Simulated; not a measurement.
Ideal-gas functions of `[OH][Ge]([Cl])([Cl])[Cl]` at 800 K and 1 bar, from a frequency run at PBE0-D4/def2-TZVP.

Molar mass 195.98 g/mol, point group Cs (symmetry number 1), electronic degeneracy 1, moments of inertia 305.031, 311.933, 426.043 u Å². Harmonic wavenumbers (cm⁻¹, unscaled): 91, 137, 161, 173, 213, 228, 413, 455, 469, 754, 940, 3872.

Use S(trans) = R[1.5 ln M + 2.5 ln T − 1.1517]; rotational temperatures θ = 24.2544 K / I; S(rot) = R[ln(√π/σ · √(T³/θAθBθC)) + 1.5]; for each mode x = 1.438777 ν̃/T, S = R[x/(eˣ − 1) − ln(1 − e⁻ˣ)] and H = RT x/(eˣ − 1); 1 cm⁻¹ = 0.0119627 kJ/mol; R = 8.31446 J/(mol·K).

Problem. By hand: the entropy, in J/(mol·K).

Solution. Translation 195.2. Rotation: θ = 0.0795, 0.0778, 0.0569 K, giving 133.7. Vibration, mode by mode: 23.37, 19.98, 18.65, 18.06, 16.34, 15.78, 10.98, 10.21, 9.97, 6.39, 4.87, 0.06, in all 154.7. Electronic 0.0. Sum 483.6 J/(mol·K).

Problem. By hand: H − E and G − E in kJ/mol, counted from the electronic energy.

Solution. Zero-point energy ½ × 7906 × 0.0119627 = 47.3; thermal vibration 53.0; translation, rotation and pV give 4 RT = 26.6. H − E = 126.9 kJ/mol, and G − E = 126.9 − 800 × 483.6/1000 = -260.0 kJ/mol.

Vibration gives 32 % of the entropy, 43.4 J/(mol·K) of it from the modes under 150 cm⁻¹: soft modes count most, and the harmonic formula is weakest for them. The sum counts one conformer and one mirror image; others add a mixing term.

Wall times of runs on this molecule (6 atoms): PBE0-D4/def2-TZVP relaxation, 25 s; PBE0-D4/def2-TZVP vibrational analysis, 1.9 min. They ran on 4 threads of Arm Neoverse V1. The hosts were shared, and the program was a development build.
